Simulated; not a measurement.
Results of a calculation; reference values are marked as such.
Pu8+, 86 electrons, occupied as [Hg] 5f3 6p3 (the NIST ground configuration). Code: a radial shooting solver on a logarithmic mesh with Libxc functionals. Model: scalar-relativistic Kohn-Sham, r2SCAN, spin-unpolarised, spherical densities, finite nucleus; meta-GGA in the generalised Kohn-Sham scheme; Fermi nuclear charge, rms radius 5.8948 fm.

Radial electron density D(r) = 4 pi r^2 rho(r):

| r (bohr) | D(r) (e/bohr) |
|---|---|
| 0.002603 | 73.38 |
| 0.003006 | 83.77 |
| 0.003472 | 94.48 |
| 0.004009 | 105.1 |
| 0.00463 | 115.2 |
| 0.00539 | 124.4 |
| 0.006225 | 131.2 |
| 0.00719 | 135.5 |
| 0.008303 | 136.8 |
| 0.009589 | 135.1 |
| 0.01107 | 131.1 |
| 0.01279 | 125.8 |
| 0.01477 | 121.3 |
| 0.01706 | 119.8 |
| 0.0197 | 123.4 |
| 0.02275 | 133.1 |
| 0.02628 | 148.2 |
| 0.03035 | 165.4 |
| 0.03505 | 179.7 |
| 0.04047 | 186.0 |
| 0.04674 | 181.6 |
| 0.05398 | 168.5 |
| 0.06234 | 153.9 |
| 0.072 | 147.0 |
| 0.08315 | 153.1 |
| 0.09603 | 168.0 |
| 0.1109 | 179.3 |
| 0.1281 | 174.2 |
| 0.1479 | 151.6 |
| 0.1708 | 124.5 |
| 0.1973 | 110.8 |
| 0.2278 | 116.4 |
| 0.2631 | 128.6 |
| 0.3039 | 128.2 |
| 0.3509 | 108.0 |
| 0.4053 | 78.36 |
| 0.4681 | 55.09 |
| 0.5449 | 44.41 |
| 0.6293 | 41.75 |
| 0.7268 | 38.04 |
| 0.8394 | 30.78 |
| 0.9694 | 22.49 |
| 1.119 | 15.81 |
| 1.293 | 11.14 |
| 1.493 | 7.577 |
| 1.724 | 4.573 |
| 1.991 | 2.271 |
| 2.3 | 0.8783 |
| 2.656 | 0.2533 |
| 3.068 | 0.05234 |
| 3.543 | 0.007407 |
| 4.091 | 0.0006820 |

D(r) has 4 maxima, at r = 0.00824, 0.0411, 0.115, 0.283 bohr, and minima at 0.0167, 0.0726, 0.202 bohr, inside which lie 1.83, 10.83, 30.13 electrons.

The calculation behind this took 0.2 s of wall time on one thread (processor not recorded).
